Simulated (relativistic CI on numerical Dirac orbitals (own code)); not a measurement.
Energy levels of At⁷³⁺

These numbers are calculated, not measured: Dirac-Coulomb-Breit CI, separate exchange-only KLI orbitals for each configuration, QED by a radiative potential, unscaled Slater integrals (own radial code, finite nucleus).

CI space (outside the closed core [Ne]): 3s², 3s3p, 3p², 3s3d, 3d², 3p3d, 3p4s, 3d4s, 3s4s, 3s4p, 3s4d, 3s4f, 3s5s, 3s5p, 3s5d, 4s², 3s5f, 3s5g, 3s6s, 3s6p, 3s6d. Levels of other configurations are missing.

| No. | Configuration | Term | J | E (Ry) | % | Lifetime (s) |
| --- | --- | --- | --- | --- | --- | --- |
| 1 | 3s² | ¹S | 0 | 0.000 | 99 |  |
| 2 | 3s3p | ³P° | 0 | 12.925 | 100 |  |
| 3 | 3s3p | ³P° | 1 | 14.370 | 70 | 3.63e-11 |
| 4 | 3p² | ³P | 0 | 30.749 | 68 | 5.61e-12 |
| 5 | 3s3p | ³P° | 2 | 65.840 | 100 | 5.82e-10 |
| 6 | 3s3p | ¹P° | 1 | 69.134 | 70 | 1.07e-13 |
| 7 | 3p² | ¹D | 2 | 82.021 | 51 | 6.86e-13 |
| 8 | 3p² | ³P | 1 | 82.368 | 100 | 1.46e-13 |
| 9 | 3s3d | ³D | 1 | 84.566 | 100 | 1.81e-13 |
| 10 | 3s3d | ³D | 2 | 86.025 | 60 | 9.59e-14 |
| 11 | 3s3d | ³D | 3 | 96.151 | 100 | 2.03e-12 |
| 12 | 3s3d | ¹D | 2 | 97.651 | 67 | 1.10e-12 |
| 13 | 3p3d | ³F° | 2 | 98.430 | 75 | 1.43e-11 |
| 14 | 3p3d | ³D° | 1 | 101.629 | 52 | 1.39e-13 |
| 15 | 3p3d | ³P° | 2 | 111.762 | 47 | 1.79e-12 |
| 16 | 3p3d | ³F° | 3 | 112.080 | 49 | 2.39e-12 |
| 17 | 3p² | ³P | 2 | 135.867 | 65 | 7.40e-14 |
| 18 | 3p² | ¹S | 0 | 137.604 | 68 | 7.49e-14 |
| 19 | 3p3d | ³D° | 2 | 152.589 | 52 | 8.39e-14 |
| 20 | 3p3d | ³F° | 3 | 153.462 | 50 | 8.97e-14 |
| 21 | 3p3d | ³P° | 0 | 153.479 | 100 | 8.12e-14 |
| 22 | 3p3d | ³P° | 1 | 153.510 | 57 | 8.21e-14 |
| 23 | 3p3d | ³F° | 4 | 163.148 | 100 | 1.61e-13 |
| 24 | 3p3d | ³P° | 2 | 164.169 | 45 | 1.39e-13 |
| 25 | 3p3d | ³D° | 3 | 165.754 | 65 | 1.39e-13 |
| 26 | 3p3d | ¹P° | 1 | 166.909 | 63 | 1.28e-13 |
| 27 | 3d² | ³F | 2 | 170.378 | 71 | 9.59e-14 |
| 28 | 3d² | ³P | 0 | 172.794 | 67 | 8.84e-14 |
| 29 | 3d² | ³F | 3 | 181.581 | 100 | 1.79e-13 |
| 30 | 3d² | ³P | 2 | 182.630 | 50 | 1.67e-13 |
| 31 | 3d² | ¹G | 4 | 182.875 | 74 | 1.94e-13 |
| 32 | 3d² | ³P | 1 | 183.144 | 100 | 1.62e-13 |
| 33 | 3d² | ³F | 4 | 193.562 | 74 | 1.14e-12 |
| 34 | 3d² | ¹D | 2 | 194.509 | 47 | 9.56e-13 |
| 35 | 3d² | ¹S | 0 | 196.985 | 66 | 7.06e-13 |
| 36 | 3s4s | ³S | 1 | 331.933 | 100 | 7.35e-15 |
| 37 | 3s4s | ¹S | 0 | 333.327 | 100 | 7.61e-15 |
| 38 | 3s4p | ³P° | 0 | 338.648 | 100 | 2.79e-14 |
| 39 | 3s4p | ³P° | 1 | 338.773 | 67 | 8.61e-15 |
| 40 | 3p4s | ³P° | 0 | 347.237 | 100 | 9.96e-15 |
| 41 | 3p4s | ³P° | 1 | 347.264 | 66 | 8.43e-15 |
| 42 | 3s4p | ³P° | 2 | 360.178 | 100 | 4.57e-14 |
| 43 | 3s4p | ¹P° | 1 | 360.609 | 67 | 9.95e-15 |
| 44 | 3s4d | ³D | 1 | 366.955 | 100 | 4.93e-15 |
| 45 | 3s4d | ³D | 2 | 367.035 | 62 | 4.95e-15 |
| 46 | 3s4d | ³D | 3 | 371.921 | 100 | 4.60e-15 |
| 47 | 3s4d | ¹D | 2 | 372.092 | 62 | 4.62e-15 |
| 48 | 3s4f | ³F° | 2 | 375.774 | 100 | 2.17e-15 |
| 49 | 3s4f | ³F° | 3 | 376.028 | 73 | 2.17e-15 |
| 50 | 3s4f | ³F° | 4 | 377.918 | 100 | 2.25e-15 |
| 51 | 3s4f | ¹F° | 3 | 378.491 | 73 | 2.26e-15 |
| 52 | 3p4s | ³P° | 2 | 400.542 | 100 | 1.13e-14 |
| 53 | 3p4s | ¹P° | 1 | 400.960 | 67 | 6.50e-15 |
| 54 | 3d4s | ³D | 1 | 417.197 | 100 | 7.42e-15 |
| 55 | 3d4s | ³D | 2 | 417.309 | 61 | 7.48e-15 |
| 56 | 3d4s | ³D | 3 | 428.922 | 100 | 7.64e-15 |
| 57 | 3d4s | ¹D | 2 | 429.134 | 61 | 7.80e-15 |
| 58 | 3s5s | ³S | 1 | 479.079 | 100 | 9.28e-15 |
| 59 | 3s5s | ¹S | 0 | 479.577 | 100 | 9.78e-15 |
| 60 | 3s5p | ³P° | 0 | 482.388 | 100 | 1.72e-14 |
| 61 | 3s5p | ³P° | 1 | 482.432 | 67 | 9.86e-15 |
| 62 | 3s5p | ³P° | 2 | 493.161 | 100 | 3.24e-14 |
| 63 | 3s5p | ¹P° | 1 | 493.291 | 67 | 1.21e-14 |
| 64 | 3s5d | ³D | 1 | 496.458 | 100 | 6.57e-15 |
| 65 | 3s5d | ³D | 2 | 496.500 | 62 | 6.57e-15 |
| 66 | 3s5d | ³D | 3 | 499.007 | 100 | 6.33e-15 |
| 67 | 3s5d | ¹D | 2 | 499.096 | 62 | 6.33e-15 |
| 68 | 3s5f | ³F° | 2 | 500.916 | 100 | 4.15e-15 |
| 69 | 3s5f | ³F° | 3 | 501.003 | 68 | 4.13e-15 |
| 70 | 3s5f | ³F° | 4 | 502.023 | 100 | 4.32e-15 |

Energies count from the lowest computed level; ° marks odd parity; lifetimes are radiative, by E1, M1, E2, M2 decay to levels of this space only; some are left blank where a channel outside the calculation adds to the decay or the decay crosses a small, uncertain gap.

The mean weight of the leading LS term, summed over parents, in these 70 levels is 79 %, and that of the leading jj configuration (from the same eigenvectors) 99 %, so jj coupling describes them better and the LS labels are nominal.

At this charge energies of transitions that change n are usually good to better than 1 %, and those within a shell (Δn = 0) to a few per cent.

LS names give the leading component of a level, which can be under half, so a name can repeat, a term be missing and a line seem to break the LS rules.

The run behind this took 1.2 s on one thread (processor not recorded).
